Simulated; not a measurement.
Single points on cis-MoCpI(phosphinine)(CO)2 (C₁₂H₁₀IMoO₂P).

```yaml
crystal:
  periodic: [false, false, false]
  atoms:
    - {symbol: C, position_ang: [-1.467912, 0.374773, 2.041475]}
    - {symbol: C, position_ang: [-0.062460, 0.343983, 2.344162]}
    - {symbol: C, position_ang: [0.248951, -0.953852, 2.842598]}
    - {symbol: C, position_ang: [-0.945963, -1.743079, 2.844632]}
    - {symbol: C, position_ang: [-2.020288, -0.916562, 2.364654]}
    - {symbol: C, position_ang: [2.169158, 0.760921, -0.989441]}
    - {symbol: C, position_ang: [2.655497, 1.758343, -1.840522]}
    - {symbol: C, position_ang: [1.871047, 2.438502, -2.788871]}
    - {symbol: C, position_ang: [0.500136, 2.183350, -2.961130]}
    - {symbol: C, position_ang: [-0.222610, 1.245730, -2.213344]}
    - {symbol: C, position_ang: [-2.062848, -0.795986, -0.631445]}
    - {symbol: C, position_ang: [-1.182504, -2.976884, -0.026459]}
    - {symbol: I, position_ang: [1.840456, -2.638899, 0.213890]}
    - {symbol: Mo, position_ang: [-0.607551, -1.192813, 0.605716]}
    - {symbol: O, position_ang: [-2.964988, -0.559365, -1.343002]}
    - {symbol: O, position_ang: [-1.598548, -4.016753, -0.348361]}
    - {symbol: P, position_ang: [0.508222, 0.236973, -0.997923]}
    - {symbol: H, position_ang: [-2.027801, 1.245403, 1.679380]}
    - {symbol: H, position_ang: [0.645293, 1.172327, 2.219751]}
    - {symbol: H, position_ang: [1.246924, -1.308585, 3.124931]}
    - {symbol: H, position_ang: [-1.026055, -2.782853, 3.183243]}
    - {symbol: H, position_ang: [-3.076345, -1.203796, 2.298448]}
    - {symbol: H, position_ang: [2.846359, 0.243707, -0.292715]}
    - {symbol: H, position_ang: [3.724247, 2.020331, -1.764699]}
    - {symbol: H, position_ang: [2.350010, 3.200199, -3.422314]}
    - {symbol: H, position_ang: [-0.044149, 2.756344, -3.730365]}
    - {symbol: H, position_ang: [-1.296258, 1.108529, -2.412279]}
basis:
  gaussian: {orbitals: def2-TZVP, fitting: {mean_field: def2-universal-jkfit}, initial_orbitals: start.molden}
hamiltonian: {xc: lda}
scf: {omitted_lower_state_checks: [starts]}
output: {orbitals: {seedname: orbitals}}
```

The file start.molden holds the orbitals of an earlier run on this structure, at another level or in another basis.

```sh
$ dft run in.yaml --threads 2 --pin off --events-out ev --progress --plain --max-ram 22528MiB --backend cuda --devices 0, --max-vram 18GiB
```

It prints (some lines left out):

```
Functional definition: SPW92
1835 factors; integrals over basis functions are off by at most 1.2e0 eV
mean field evaluation 1: about -35763.5772 eV, gradient 6.8e1 eV
mean field evaluation 2: about -35765.0216 eV, gradient 1.9e0 eV
mean field evaluation 4: about -35765.0482 eV, gradient 1.3e-1 eV
mean field evaluation 8: about -35765.0483 eV, gradient 2.4e-5 eV
mean field -35765.04825279 eV, -1314.3412808696 hartree, gradient 2.4e-5 eV, S^2 0.000000; 0 other end points of the search recorded, 0 dependent functions left out
reference -35765.04831940 eV, -1314.3412833174 hartree; 76, 76 occupied and 545, 545 virtual orbitals, 1835 factors
Total energy: -35765.04831940 eV, -1314.3412833174 hartree
Checks for a lower state left out: starts
```

Run time 5.5 s (2 threads of AMD EPYC 7R13 on a shared host and a share (18 GiB) of an NVIDIA H100 80GB HBM3), peak host memory 1 GiB.

First input, but with `gaussian: {orbitals: def2-SVP, initial_orbitals: start.molden}`, `hamiltonian: {xc: pbe, dispersion: d4}` (abridged; 4.6 s):

```
Functional definition: PBE
mean field -35911.01517494 eV, -1319.7054663188 hartree, gradient 1.2e-5 eV, S^2 0.000000
Total energy: -35912.34909628 eV, -1319.7544870237 hartree
Checks for a lower state left out: starts
```

As the first input, with `gaussian: {orbitals: STO-3G}`, `hamiltonian: {xc: hf}` (abridged; 2.7 s):

```
Functional definition: HF
mean field -319080.32782083 eV, -11725.9857670014 hartree, gradient 2.6e-5 eV, S^2 0.000000
Total energy: -319080.32782083 eV, -11725.9857670014 hartree
Checks for a lower state left out: starts
```

First input, but with `gaussian: {orbitals: def2-TZVP, initial_orbitals: start.molden}`, `hamiltonian: {xc: pbe}`, `correlation: {method: rpa}` and without the key `output` (abridged; 12 s):

```
Functional definition: PBE
mean field -35933.35325253 eV, -1320.5263755289 hartree, gradient 2.2e-6 eV, S^2 0.000000
23 core orbitals not correlated: weight in the atoms' cores, before any rotation towards them, 1.000 or more for the frozen orbitals, at most 0.000 for the correlated occupied ones
Total energy: -35922.54926352 eV, -1320.1293362561 hartree
Checks for a lower state left out: starts
```

Geometry: PBE-D4/def2-SVP.

In the def2 sets I, Mo take a core potential, while STO-3G treats all electrons; there is no spin–orbit coupling. Correlated methods freeze 23 core orbitals; core or outer-core shells of I, Mo are correlated, in sets that lack core-valence functions. Single mean-field runs in def2-TZVP are fitted with def2-universal-jkfit. The restricted singlet is unstable towards broken spin symmetry in Hartree–Fock (as tested in another run); at LDA (SPW92)/def2-TZVP, PBE-D4/def2-SVP, HF/STO-3G this wasn't settled.
